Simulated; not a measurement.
Results of a calculation; reference values are marked as such.
All-electron atom: neutral iridium in [Xe] 4f14 5d7 6s2 (the NIST ground configuration). Level of theory: scalar-relativistic Kohn-Sham, SCAN, spin-polarised, spherical densities, finite nucleus; open shells are filled with parallel spins first (spin-orbit coupling, left out, can overturn this in heavy ions); meta-GGA in the generalised Kohn-Sham scheme; Fermi nuclear charge, rms radius 5.4032 fm (a radial shooting solver on a logarithmic mesh with Libxc functionals).

Normalised radial functions P(r) = r R(r), r in bohr:

```
   r/bohr * 4f down, o 5d down (the largest magnitude, 1.4, reaches the edge; | marks zero, & curves that meet)
 0.001053                             &
 0.001226                             &
 0.001438                             &
 0.001688                             &
 0.001981                             &
 0.002325                             &
 0.002728                             &
 0.003201                             &
 0.003727                             &
 0.004373                             &
 0.005132                             &
 0.006023                             &
 0.007068                             &
 0.008294                             &
 0.009733                             &
  0.01133                             &
   0.0133                             &
   0.0156                             &
  0.01831                             &
  0.02149                             &
  0.02522                             *o
  0.02959                             *o
  0.03445                             *o
  0.04043                             * o
  0.04744                             |*o
  0.05568                             |* o
  0.06534                             |* o
  0.07667                             | * o
  0.08998                             |  * o
   0.1047                             |    &
   0.1229                             |    o *
   0.1442                             |   o    *
   0.1693                             | o          *
   0.1986                             o               *
   0.2331                          o  |                   *
   0.2736                        o    |                      *
   0.3185                      o      |                         *
   0.3737                      o      |                          *
   0.4386                       o     |                          *
   0.5147                          o  |                        *
    0.604                             |o                    *
   0.7088                             |     o           *
   0.8318                             |         o   *
   0.9683                             |         *  o
    1.136                             |      *       o
    1.333                             |   *           o
    1.565                             |  *           o
    1.836                             |*           o
    2.155                             |*         o
    2.529                             *        o
    2.944                             *      o
    3.455                             *    o
    4.054                             *  o
    4.758                             * o
    5.583                             *o
    6.552                             *o
    7.689                             &
    8.951                             &
     10.5                             &
    12.33                             &
    14.47                             &
```

4f down: eigenvalue -62.744 eV, 0 radial nodes, <r> = 0.534 bohr, 90 % of the charge inside 0.866 bohr. 5d down: eigenvalue -6.124 eV, 2 radial nodes at r = 0.200, 0.586 bohr, <r> = 1.76 bohr, 90 % of the charge inside 2.82 bohr.

Cost: the calculation behind this took 0.32 s (wall time) on one thread (processor not recorded).
